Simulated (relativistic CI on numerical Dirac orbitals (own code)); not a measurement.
**Energy levels of Cf XXXVIII**

Computed by Dirac-Coulomb-Breit CI, KLI orbitals optimised for each configuration, QED by a radiative potential, unscaled Slater integrals (own radial code, finite nucleus).

Configurations in the expansion (outside the closed core [Kr]): 4d¹⁰4f¹⁴5s, 4d¹⁰4f¹⁴5p, 4d¹⁰4f¹⁴5d, 4d¹⁰4f¹³5s², 4d¹⁰4f¹⁴5f, 4d¹⁰4f¹³5s5p, 4d¹⁰4f¹⁴5g, 4d¹⁰4f¹³5s5d, 4d¹⁰4f¹⁴6s, 4d⁹4f¹⁴5s², 4d¹⁰4f¹⁴6p, 4d¹⁰4f¹³5s5f, 4d¹⁰4f¹⁴6d, 4d⁹4f¹⁴5s5p, 4d¹⁰4f¹³5s6s, 4d¹⁰4f¹⁴6f, 4d¹⁰4f¹⁴7s, 4d¹⁰4f¹³5s5g. Double excitations out of closed p, d and f shells are left out; levels of such configurations are missing from the list, as are those of other unlisted configurations, and high levels can miss mixing partners.

The lowest level is 4d¹⁰4f¹⁴5s ²S1/2, with 100 % of that term; Hund's rules for 4d¹⁰4f¹⁴5s give ²S with J = 1/2, in agreement.

| No. | Configuration | Term | J | E (eV) | % | Next component (%) | Landé g | Lifetime (s) |
| --- | --- | --- | --- | --- | --- | --- | --- | --- |
| 1 | 4d¹⁰4f¹⁴5s | ²S | 1/2 | 0.000 | 100 |  | 1.997 |  |
| 2 | 4d¹⁰4f¹⁴5p | ²P° | 1/2 | 81.111 | 100 |  | 0.661 | 1.88e-11 |
| 3 | 4d¹⁰4f¹⁴5p | ²P° | 3/2 | 193.964 | 100 |  | 1.331 | 1.35e-12 |
| 4 | 4d¹⁰4f¹³5s² | ²F° | 7/2 | 227.293 | 100 |  | 1.137 | 8.87e-03 |
| 5 | 4d¹⁰4f¹³5s² | ²F° | 5/2 | 244.261 | 100 |  | 0.850 | 2.54e-05 |
| 6 | 4d¹⁰4f¹³5s5p | ⁴D | 7/2 | 298.754 | 32 | 26 ⁴F | 1.183 | 3.23e-09 |
| 7 | 4d¹⁰4f¹³5s5p | ²G | 7/2 | 304.883 | 33 | 28 ⁴D | 1.112 | 4.25e-11 |
| 8 | 4d¹⁰4f¹³5s5p | ²G | 9/2 | 304.918 | 39 | 35 ⁴G | 1.184 | 3.91e-11 |
| 9 | 4d¹⁰4f¹³5s5p | ²D | 5/2 | 305.257 | 36 | 25 ²F | 1.085 | 3.79e-11 |
| 10 | 4d¹⁰4f¹³5s5p | ⁴G | 5/2 | 315.955 | 56 | 16 ²F | 0.769 | 1.25e-09 |
| 11 | 4d¹⁰4f¹⁴5d | ²D | 3/2 | 319.345 | 89 | 5 4d¹⁰4f¹³5s5p ⁴F | 0.781 | 7.24e-13 |
| 12 | 4d¹⁰4f¹³5s5p | ²G | 7/2 | 322.108 | 41 | 32 ⁴G | 0.989 | 3.85e-11 |
| 13 | 4d¹⁰4f¹³5s5p | ²D | 5/2 | 322.373 | 30 | 24 ²F | 0.989 | 4.16e-11 |
| 14 | 4d¹⁰4f¹³5s5p | ⁴F | 3/2 | 323.255 | 42 | 35 ²D | 0.671 | 4.85e-12 |
| 15 | 4d¹⁰4f¹⁴5d | ²D | 5/2 | 340.585 | 100 |  | 1.197 | 2.01e-12 |
| 16 | 4d¹⁰4f¹³5s5p | ⁴G | 11/2 | 412.183 | 100 |  | 1.268 | 1.29e-07 |
| 17 | 4d¹⁰4f¹³5s5p | ²D | 3/2 | 413.854 | 72 | 26 ⁴D | 0.885 | 7.18e-09 |
| 18 | 4d¹⁰4f¹³5s5p | ⁴D | 5/2 | 414.415 | 39 | 30 ²F | 1.147 | 1.07e-10 |
| 19 | 4d¹⁰4f¹³5s5p | ²F | 7/2 | 415.304 | 34 | 29 ⁴F | 1.221 | 1.05e-10 |
| 20 | 4d¹⁰4f¹³5s5p | ⁴F | 9/2 | 415.425 | 57 | 26 ²G | 1.242 | 1.57e-10 |
| 21 | 4d¹⁰4f¹³5s5p | ²D | 5/2 | 425.490 | 70 | 19 ²F | 1.122 | 9.06e-13 |
| 22 | 4d¹⁰4f¹³5s5p | ²G | 9/2 | 426.129 | 71 | 17 ⁴G | 1.142 | 8.57e-13 |
| 23 | 4d¹⁰4f¹³5s5p | ⁴D | 1/2 | 427.774 | 100 |  | -0.012 | 1.27e-07 |
| 24 | 4d¹⁰4f¹³5s5p | ²F | 7/2 | 428.728 | 70 | 15 ²G | 1.122 | 7.91e-13 |
| 25 | 4d¹⁰4f¹³5s5p | ⁴D | 3/2 | 429.757 | 59 | 26 ⁴F | 0.925 | 7.39e-11 |
| 26 | 4d¹⁰4f¹³5s5p | ²G | 9/2 | 430.806 | 64 | 31 ⁴G | 1.137 | 3.29e-11 |
| 27 | 4d¹⁰4f¹³5s5p | ⁴F | 5/2 | 432.007 | 50 | 18 ⁴D | 1.054 | 7.71e-11 |
| 28 | 4d¹⁰4f¹³5s5p | ⁴F | 7/2 | 432.446 | 31 | 27 ⁴G | 1.098 | 6.31e-11 |
| 29 | 4d¹⁰4f¹³5s5p | ²D | 3/2 | 442.003 | 74 | 24 ⁴F | 0.702 | 8.94e-13 |
| 30 | 4d¹⁰4f¹³5s5p | ²G | 7/2 | 443.479 | 71 | 16 ²F | 0.949 | 8.37e-13 |

Energies count from the lowest computed level; ° marks odd parity; lifetimes are radiative, by E1, M1, E2, M2, E3 decay to levels of this space only.

The mean weight of the leading LS term, summed over parents, in these 30 levels is 65 %, and that of the leading jj configuration (from the same eigenvectors) 99 %, so jj coupling describes them better and the LS labels are nominal.

At this charge energies of transitions that change n are usually good to better than 1 %, and those within a shell (Δn = 0) to a few per cent.

LS names give the leading component of a level, which can be under half, so a name can repeat, a term be missing and a line seem to break the LS rules.

Time and hardware: the calculation behind this took 0.87 s on one thread of AMD EPYC 9R45 (Zen 5). The host was shared, so the time is rough.
